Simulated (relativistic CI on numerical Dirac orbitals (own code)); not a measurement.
Fl: sensitivity of the levels to the model

Base calculation: Dirac-Coulomb-Breit CI, separate exchange-only KLI orbitals for each configuration, model QED, valence Slater integrals scaled by 0.85, P86 correlation energy added to each configuration.

Configuration list (outside the closed core [Rn] 5f14 6d10): 7s²7p², 7s²7p7d, 7s²7p8s, 7s²7p9s, 7s²7p8p, 7s²7p9p, 7s²7p8d, 7s²7p6f, 7s²7p10s, 7s²7p10p, 7s²7p9d, 7s²7p7f, 7s²7d², 7s²7p5g, 7s²7p10d, 7s7p³. Levels of other configurations are missing.

The lowest level and the first level of each name with at least 55 % of one term (blank where a level has no safe partner in the second run):

```tsv
Level	Base (cm⁻¹)	Shift (cm⁻¹)
7s²7p² ³P0	0.0	0.0
7s²7p² ³P1	27492.2	+60.0
7s²7p² ¹D2	30498.6	+62.1
7s²7p8s ³P°0	44334.8	+5.6
7s²7p8s ³P°1	44627.2	+6.9
```

For a near-neutral ion this model can misplace configurations by up to about 10,000 cm⁻¹ (more where the count of f electrons changes) and terms by 10 to 25 % of their spread. Rates follow the energies as ν³ (E1, M1) or ν⁵ (E2), so they and the lifetimes can be off by large factors. The fine structure of a lone outer electron comes out too small, for d and f at times inverted, and misplaced configurations move strength between like terms.

(1) One thing was changed in a second run, which moved the levels as shown. Which?
A. no correlation estimate
B. QED terms removed
C. configuration mixing switched off
D. Breit term removed
E. non-relativistic limit
F. self-excluded LDA correlation estimate

## Answers

(1) B. QED terms removed. QED shifts follow the density of s (and p1/2) electrons at the nucleus, so configurations move by their count of such electrons; where none moves, the smaller shifts of p3/2 electrons and of j = l + 1/2 against j = l − 1/2 set the pattern.

Of two timed runs behind this, the shorter needed 3.5 s of wall time and the longer 4.1 s, on one thread (processor not recorded).
